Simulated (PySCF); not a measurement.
# Structure from 2D NMR

Compound of formula C5H8N2O2Si. Correlations simulated from computed shifts and the bond graph:

HSQC (one-bond C–H):
```tsv
δH	δC
8.01	144.0
7.61	149.9
4.17	54.6
```

HMBC (two and three bonds, from the bond graph):
```tsv
δH	δC
8.01	173.0, 149.9, 130.9
7.61	144.0, 130.9
5.15	149.9, 130.9
4.17	173.0
```

Carbons without hydrogens: δ 173.0, 130.9.

- NMR shieldings at PBE0/pcSseg-1/GIAO
- structure optimised with GFN2-xTB
- run in PySCF
- non-relativistic, no solvent, single conformer, averaged over atoms made equivalent by symmetry, fast rotation or ring inversion

Chemical shifts δ = σref − σ; 1H (σ = 31.72 ppm), 13C (σ = 186.93 ppm) vs TMS, all at this level.

Exchangeable hydrogens are left out of these lists.

Question: Work out the connectivity.

Answer: `COC(=O)c1cncn1[SiH3]`.

Mapped SMILES: `[CH3:1][O:2][C:3](=[O:4])[c:5]1[cH:6][n:7][cH:8][n:9]1[SiH3:10]` (H(Xn): hydrogen on atom n).

δC 173.0 is C3, an ester carbonyl carbon. δC 149.9 is C8, an aromatic CH between two ring heteroatoms (δH 7.61). δC 144.0 is C6, an aromatic CH next to a ring nitrogen (δH 8.01). δC 130.9 is C5, a substituted aromatic carbon next to a ring nitrogen. δC 54.6 is C1, a methyl carbon bonded to O (δH 4.17). HMBC from δH 8.01 reaches the proton-free carbons C3, C5. HMBC from δH 7.61 reaches the proton-free carbon C5. HMBC from δH 5.15 reaches the proton-free carbon C5. HMBC from δH 4.17 reaches the proton-free carbon C3.

The data come from this structure; uniqueness wasn't tested.

Shifts are as computed. Against solution values, carbons near 30 ppm lie about +3 ppm off and those near 130 ppm about +5 ppm. Of 1309 compounds with measured shifts, 239 miss one by over three times the rms of a fit or turn the order of signals round; such compounds aren't used in these exercises.

Run time: the PBE0/pcSseg-1 NMR shielding run behind this (18 atoms in its input) took 44 s (wall time) on one thread of Arm Neoverse V2, with a peak memory of 0.96 GiB. The host was shared with other jobs.
